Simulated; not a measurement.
All-electron atom: the fermium ion Fm3+ in [Rn] 5f11 (the NIST ground configuration). All-electron calculation, scalar-relativistic Kohn-Sham, PBEsol, spin-polarised, spherical densities, finite nucleus; open shells are filled with parallel spins first (spin-orbit coupling, left out, can overturn this in heavy ions); Fermi nuclear charge, rms radius 5.89 fm (estimated from 0.836 A^(1/3) + 0.57 fm). Program: a radial shooting solver on a logarithmic mesh with Libxc functionals.

Unscreened Slater integrals over Kohn-Sham orbitals (eV). They are taken over the spin-up orbitals.

integral    value
F0(5f,5f)  23.471
F2(5f,5f)  11.650
F4(5f,5f)  7.6116
F6(5f,5f)  5.5913
F0(5f,6p)  18.119
F2(5f,6p)  7.8328
G2(5f,6p)  4.9072
G4(5f,6p)  3.6567
F0(5f,6s)  21.100
G3(5f,6s)  6.4243
F0(6p,6p)  15.877
F2(6p,6p)  8.7028
F0(6p,6s)  17.421
G1(6p,6s)  10.639
F0(6s,6s)  19.785

Derived for the open shells (J is the average intra-shell exchange parameter used in DFT+U). 5f: F4/F2 = 0.653, F6/F2 = 0.480, J = (286 F2 + 195 F4 + 250 F6)/6435 = 0.9657 eV.

Time and hardware: the calculation behind this needed 0.38 s on one thread (processor not recorded).
